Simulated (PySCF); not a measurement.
A GIAO shielding run with PySCF 2.14.0 with density-fitted response routines (density fitting, non-relativistic, gas phase) on `NC[C@H]1C[C@H]([SiH2]O[SiH3])C1`, C₅H₁₅NOSi₂:

```
$ OMP_NUM_THREADS=1 python probes_run.py task.json out

{"job": {"kind": "nmr", "xc": "PBE0", "basis": "pcSseg-1"}, "charge": 0, "multiplicity": 1}
N     -3.923113    -0.243605    -0.366163
C     -2.770473     0.631168    -0.497920
C     -1.418150    -0.079189    -0.429317
C     -0.166031     0.811021    -0.427728
C      0.385844     0.004318     0.765964
Si     1.771955    -1.215791     0.332494
O      3.088095    -0.403936    -0.147172
Si     4.095475     0.744929    -0.681195
C     -1.001164    -0.642244     0.939919
H     -3.923702    -0.933681    -1.110787
H     -3.872980    -0.747724     0.513490
H     -2.831779     1.375721     0.301416
H     -2.858302     1.154919    -1.454858
H     -1.370711    -0.843844    -1.209897
H      0.430595     0.801451    -1.338250
H     -0.397126     1.844958    -0.172903
H      0.680769     0.631868     1.610555
H      2.181000    -1.986348     1.506823
H      1.392947    -2.066790    -0.796837
H      4.295335     1.693947     0.412566
H      5.317758     0.031453    -1.039640
H      3.472691     1.391510    -1.836355
H     -1.574210    -0.207432     1.759407
H     -1.016458    -1.726913     1.040875
```

Hardware: 1 thread of an Arm Neoverse N1, shared host. The job also computes population analyses, field gradients, ring-centre shieldings.

(1) How large is the calculation?

(2) How long does it take, and how much memory does it need?

Results:

(1) 88 electrons, 242 basis functions and 1296 auxiliary functions.

(2) 100 s of wall time, with 13 SCF cycles and 4 response iterations; peak memory 1.1 GiB. Times on a shared host scatter by some tens of per cent.
